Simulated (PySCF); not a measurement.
Labels have come off several samples. The candidates:

A. `C=C(/C=C/C=C\F)c1ccco1`
B. SMILES CC#Cc1cncnc1
C. `c1ccc2oncc2c1`

Spectrum 1. ¹³C{¹H} NMR (computed): δ 159.9 (CH), 158.2 (C), 146.9 (CH), 144.2 (C), 138.6 (CH), 130.7 (CH), 122.5 (CH2), 119.5 (CH), 118.3 (CH), 117.4 (CH).

Spectrum 2. ¹³C{¹H} NMR (computed): δ 170.6 (C), 149.6 (CH), 133.4 (CH), 129.2 (C), 128.3 (CH), 126.9 (CH), 115.0 (CH).

Spectrum 3. ¹³C{¹H} NMR (computed): δ 166.4 (CH), 162.0 (CH), 124.5 (C), 105.4 (C), 81.0 (C), 5.9 (CH3).

All values are calculated (PySCF 2.14): geometry from GFN2-xTB, GIAO PBE0/pcSseg-1 shieldings. Rapidly exchanging positions averaged, non-relativistic Hamiltonian, single conformer, gas phase.

δ = σ(ref) − σ, references computed at the same level: ¹³C (186.93 ppm) vs TMS. Splittings of carbon signals by F and P are missing where no couplings were computed. Shifts are as computed. Against solution values, carbons near 30 ppm lie about +3 ppm off and those near 130 ppm about +5 ppm. Of 1211 compounds with measured shifts, 218 miss one by over three times the rms of a fit or turn the order of signals round; such compounds aren't used in these exercises.

**Question.** Which spectrum belongs to which compound?

**Answer.** 1–A, 2–C, 3–B.

- Spectrum 1 (A): 10 ¹³C signals; δC 159.9 is an alkene CH; δC 144.2 is a fully substituted alkene carbon.
- Spectrum 2 (C): 7 ¹³C signals; δC 149.6 is an aromatic CH next to a ring nitrogen; δC 133.4 is an aromatic CH.
- Spectrum 3 (B): 6 ¹³C signals; δC 166.4 is an aromatic CH next to a ring nitrogen; δC 81.0 is an alkyne carbon.

Timing: 3 timed runs behind this (PBE0/pcSseg-1 NMR shielding; inputs of 14 to 21 atoms) needed 20 to 72 s of wall time each, on one thread of AMD EPYC 9R14 or Arm Neoverse V2 (where recorded). Some hosts were shared, so the times are rough.
